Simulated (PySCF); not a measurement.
PySCF input (TPSS/def2-TZVPD):

```python
from pyscf import gto, scf, dft

mol = gto.M(
    atom='''
    Mg   -0.00000000   -0.00000000   -1.77413315
    Br    0.00000000    0.00000000    0.60827422
    ''',
    basis='def2-tzvpd',
    charge=0,
    spin=1,
    symmetry='C2v',
    verbose=4,
)

mf = dft.UKS(mol, xc='tpss').density_fit(auxbasis='def2-universal-jkfit')
mf.grids.level = 3
mf.conv_tol = 1e-9
mf.max_cycle = 100
mf.max_memory = 1500
mf.kernel()
if not mf.converged:
    mf = mf.newton()
    mf.kernel(mf.make_rdm1())
mf.analyze()
```

Output:

```
PySCF version 2.14.0

[INPUT] verbose = 4
[INPUT] num. atoms = 2
[INPUT] num. electrons = 47
[INPUT] charge = 0
[INPUT] spin (= nelec alpha-beta = 2S) = 1
[INPUT] symmetry C2v subgroup None
[INPUT] Mole.unit = angstrom
[INPUT] Symbol           X                Y                Z      unit          X                Y                Z       unit  Magmom
[INPUT]  1 Mg     0.000000000000   0.000000000000  -1.774133150000 AA    0.000000000000   0.000000000000  -3.352625762012 Bohr   0.0
[INPUT]  2 Br     0.000000000000   0.000000000000   0.608274220000 AA    0.000000000000   0.000000000000   1.149471684433 Bohr   0.0

nuclear repulsion = 93.2898510074707
point group symmetry = Coov, use subgroup C2v
symmetry origin: [ 0.00000000e+00  0.00000000e+00 -4.02069375e-09]
symmetry axis x: [1. 0. 0.]
symmetry axis y: [0. 1. 0.]
symmetry axis z: [0. 0. 1.]
num. orbitals of irrep A1 = 41
num. orbitals of irrep A2 = 9
num. orbitals of irrep B1 = 21
num. orbitals of irrep B2 = 21
number of shells = 32
number of NR pGTOs = 168
number of NR cGTOs = 92
basis = def2-tzvpd
ecp = {}

******** <class 'pyscf.df.df_jk.DFSymAdaptedUKS'> ********
method = DFSymAdaptedUKS
initial guess = minao
damping factor = 0
level_shift factor = 0
DIIS = <class 'pyscf.scf.diis.CDIIS'>
diis_start_cycle = 1
diis_space = 8
diis_damp = 0
SCF conv_tol = 1e-09
SCF conv_tol_grad = None
SCF max_cycles = 100
direct_scf = False
number electrons alpha = 24  beta = 23
XC library pyscf.dft.libxc version 7.1.2
    S. Lehtola, C. Steigemann, M. J. T. Oliveira, and M. A. L. Marques,  SoftwareX 7, 1–5 (2018)
XC functionals = tpss
    J. Tao, J. P. Perdew, V. N. Staroverov, and G. E. Scuseria,  Phys. Rev. Lett. 91, 146401 (2003)
    J. P. Perdew, J. Tao, V. N. Staroverov, and G. E. Scuseria,  J. Chem. Phys. 120, 6898 (2004)
    J. Tao, J. P. Perdew, V. N. Staroverov, and G. E. Scuseria,  Phys. Rev. Lett. 91, 146401 (2003)
    J. P. Perdew, J. Tao, V. N. Staroverov, and G. E. Scuseria,  J. Chem. Phys. 120, 6898 (2004)
radial grids:
    Treutler-Ahlrichs [JCP 102, 346 (1995); DOI:10.1063/1.469408] (M4) radial grids

becke partition: Becke, JCP 88, 2547 (1988); DOI:10.1063/1.454033
pruning grids: <function nwchem_prune>
grids dens level: 3
symmetrized grids: C2v
atomic radii adjust function: <function treutler_atomic_radii_adjust>
small_rho_cutoff = 0
Freeze 0 electrons in irreps []
[...]
beta  HOMO (B1) = -0.247850113042512  LUMO (A1) = -0.158943963640913
  HOMO = -0.183213616167  LUMO = -0.158943963641  gap/eV = 0.66041
Extra cycle  E= -2774.20656437392  delta_E= 4.55e-13  |g|= 6.11e-07  |ddm|= 3.59e-06
converged SCF energy = -2774.20656437392  <S^2> = 0.75057796  2S+1 = 2.0005779
**** SCF Summaries ****
Total Energy =                       -2774.206564373919718
Nuclear Repulsion Energy =              93.289851007470659
One-electron Energy =                -4048.527650845654080
Two-electron Energy =                 1181.031235464263773
Two-electron Coulomb Energy =         1288.762752745467878
DFT Exchange-Correlation Energy =     -107.731517281204162
HOMO-LUMO gap [eV] =                     0.660410883466085
Wave-function symmetry = A1
alpha occupancy for each irrep:     A1   A2   B1   B2
                                    13    1    5    5
beta  occupancy for each irrep:     A1   A2   B1   B2
                                    12    1    5    5
**** MO energy ****
alpha MO #1 (A1 #1), energy= -481.691422079447 occ= 1
alpha MO #2 (A1 #2), energy= -61.9087780514873 occ= 1
alpha MO #3 (A1 #3), energy= -55.7419268811651 occ= 1
alpha MO #4 (B1 #1), energy= -55.7406627732828 occ= 1
alpha MO #5 (B2 #1), energy= -55.7406627732828 occ= 1
alpha MO #6 (A1 #4), energy= -46.4956604176375 occ= 1
alpha MO #7 (A1 #5), energy= -8.4393005996278 occ= 1
alpha MO #8 (A1 #6), energy= -6.27917729479316 occ= 1
alpha MO #9 (B1 #2), energy= -6.27548328499537 occ= 1
alpha MO #10 (B2 #2), energy= -6.27548328499537 occ= 1
alpha MO #11 (A1 #7), energy= -3.0226229603641 occ= 1
alpha MO #12 (A1 #8), energy= -2.44693901152778 occ= 1
alpha MO #13 (B1 #3), energy= -2.44582470938376 occ= 1
alpha MO #14 (B2 #3), energy= -2.44582470938375 occ= 1
alpha MO #15 (A2 #1), energy= -2.44296498264122 occ= 1
alpha MO #16 (A1 #9), energy= -2.44295318691314 occ= 1
alpha MO #17 (B1 #4), energy= -1.78405195788537 occ= 1
alpha MO #18 (B2 #4), energy= -1.78405195788537 occ= 1
alpha MO #19 (A1 #10), energy= -1.78083911298391 occ= 1
alpha MO #20 (A1 #11), energy= -0.675041779659546 occ= 1
alpha MO #21 (A1 #12), energy= -0.298072283957568 occ= 1
alpha MO #22 (B1 #5), energy= -0.249117955162292 occ= 1
alpha MO #23 (B2 #5), energy= -0.249117955162288 occ= 1
alpha MO #24 (A1 #13), energy= -0.183213616167274 occ= 1
alpha MO #25 (B1 #6), energy= -0.0646635447035324 occ= 0
alpha MO #26 (B2 #6), energy= -0.0646635447035315 occ= 0
alpha MO #27 (A1 #14), energy= -0.0157201535424019 occ= 0
alpha MO #28 (A1 #15), energy= 0.0271915197127601 occ= 0
alpha MO #29 (B1 #7), energy= 0.0365730455301314 occ= 0
alpha MO #30 (B2 #7), energy= 0.0365730455301421 occ= 0
alpha MO #31 (A1 #16), energy= 0.0433240261395893 occ= 0
alpha MO #32 (B1 #8), energy= 0.0571291696183271 occ= 0
alpha MO #33 (B2 #8), energy= 0.0571291696183236 occ= 0
alpha MO #34 (A2 #2), energy= 0.0722156188139191 occ= 0
alpha MO #35 (A1 #17), energy= 0.0722158106462759 occ= 0
alpha MO #36 (A1 #18), energy= 0.0748312350817593 occ= 0
alpha MO #37 (B1 #9), energy= 0.108825465947253 occ= 0
alpha MO #38 (B2 #9), energy= 0.108825465947252 occ= 0
alpha MO #39 (A1 #19), energy= 0.14838914335058 occ= 0
alpha MO #40 (A2 #3), energy= 0.161770946933988 occ= 0
alpha MO #41 (A1 #20), energy= 0.161771252217328 occ= 0
alpha MO #42 (A1 #21), energy= 0.199308908430293 occ= 0
alpha MO #43 (A1 #22), energy= 0.221611951079343 occ= 0
alpha MO #44 (B1 #10), energy= 0.223368074649475 occ= 0
alpha MO #45 (B2 #10), energy= 0.223368074649469 occ= 0
alpha MO #46 (B1 #11), energy= 0.314018301612031 occ= 0
alpha MO #47 (B2 #11), energy= 0.31401830161203 occ= 0
alpha MO #48 (A1 #23), energy= 0.341596177920112 occ= 0
alpha MO #49 (B1 #12), energy= 0.397936275379639 occ= 0
alpha MO #50 (B2 #12), energy= 0.397936275379633 occ= 0
alpha MO #51 (A1 #24), energy= 0.416927905140948 occ= 0
alpha MO #52 (B1 #13), energy= 0.437890211676857 occ= 0
alpha MO #53 (B2 #13), energy= 0.437890211676858 occ= 0
alpha MO #54 (A2 #4), energy= 0.445785349818164 occ= 0
alpha MO #55 (A1 #25), energy= 0.445787397947235 occ= 0
alpha MO #56 (A2 #5), energy= 0.564324712725154 occ= 0
alpha MO #57 (A1 #26), energy= 0.564325798490211 occ= 0
alpha MO #58 (A1 #27), energy= 0.583031411510574 occ= 0
alpha MO #59 (B1 #14), energy= 0.641920202217153 occ= 0
alpha MO #60 (B2 #14), energy= 0.641920202217156 occ= 0
alpha MO #61 (A1 #28), energy= 0.712311238157577 occ= 0
alpha MO #62 (A1 #29), energy= 0.983897857875077 occ= 0
alpha MO #63 (A2 #6), energy= 1.49461777687554 occ= 0
alpha MO #64 (A1 #30), energy= 1.49464529191495 occ= 0
alpha MO #65 (A1 #31), energy= 1.4986022361862 occ= 0
alpha MO #66 (B1 #15), energy= 1.50392402276817 occ= 0
alpha MO #67 (B2 #15), energy= 1.50392402276816 occ= 0
alpha MO #68 (A2 #7), energy= 1.51175208820686 occ= 0
alpha MO #69 (A1 #32), energy= 1.51176795544867 occ= 0
alpha MO #70 (B1 #16), energy= 1.51927370445274 occ= 0
alpha MO #71 (B2 #16), energy= 1.51927370445274 occ= 0
alpha MO #72 (B1 #17), energy= 1.58887058452903 occ= 0
alpha MO #73 (B2 #17), energy= 1.58887058452903 occ= 0
alpha MO #74 (B1 #18), energy= 1.70166887375623 occ= 0
alpha MO #75 (B2 #18), energy= 1.70166887375626 occ= 0
alpha MO #76 (A1 #33), energy= 1.76420452320818 occ= 0
alpha MO #77 (B1 #19), energy= 1.79534573156077 occ= 0
alpha MO #78 (B2 #19), energy= 1.79534573156077 occ= 0
alpha MO #79 (A1 #34), energy= 1.90351676296201 occ= 0
alpha MO #80 (A1 #35), energy= 1.95185479248248 occ= 0
alpha MO #81 (A1 #36), energy= 4.12267285432835 occ= 0
alpha MO #82 (A2 #8), energy= 4.12271188505398 occ= 0
alpha MO #83 (B1 #20), energy= 4.15255419415506 occ= 0
alpha MO #84 (B2 #20), energy= 4.15255419415501 occ= 0
alpha MO #85 (A1 #37), energy= 4.16078432398204 occ= 0
alpha MO #86 (A1 #38), energy= 4.60445408225086 occ= 0
alpha MO #87 (A2 #9), energy= 6.32929032329484 occ= 0
alpha MO #88 (A1 #39), energy= 6.32929036170224 occ= 0
alpha MO #89 (B1 #21), energy= 6.34891703767019 occ= 0
alpha MO #90 (B2 #21), energy= 6.34891703767019 occ= 0
alpha MO #91 (A1 #40), energy= 6.42096218950794 occ= 0
alpha MO #92 (A1 #41), energy= 7.36301262941713 occ= 0
beta  MO #1 (A1 #1), energy= -481.69115859664 occ= 1
beta  MO #2 (A1 #2), energy= -61.9086850008923 occ= 1
beta  MO #3 (A1 #3), energy= -55.7414420536105 occ= 1
beta  MO #4 (B1 #1), energy= -55.7405764719001 occ= 1
beta  MO #5 (B2 #1), energy= -55.7405764719001 occ= 1
beta  MO #6 (A1 #4), energy= -46.4936877963384 occ= 1
beta  MO #7 (A1 #5), energy= -8.43895062812637 occ= 1
beta  MO #8 (A1 #6), energy= -6.27834445729662 occ= 1
beta  MO #9 (B1 #2), energy= -6.27530734018288 occ= 1
beta  MO #10 (B2 #2), energy= -6.27530734018289 occ= 1
[...]
```
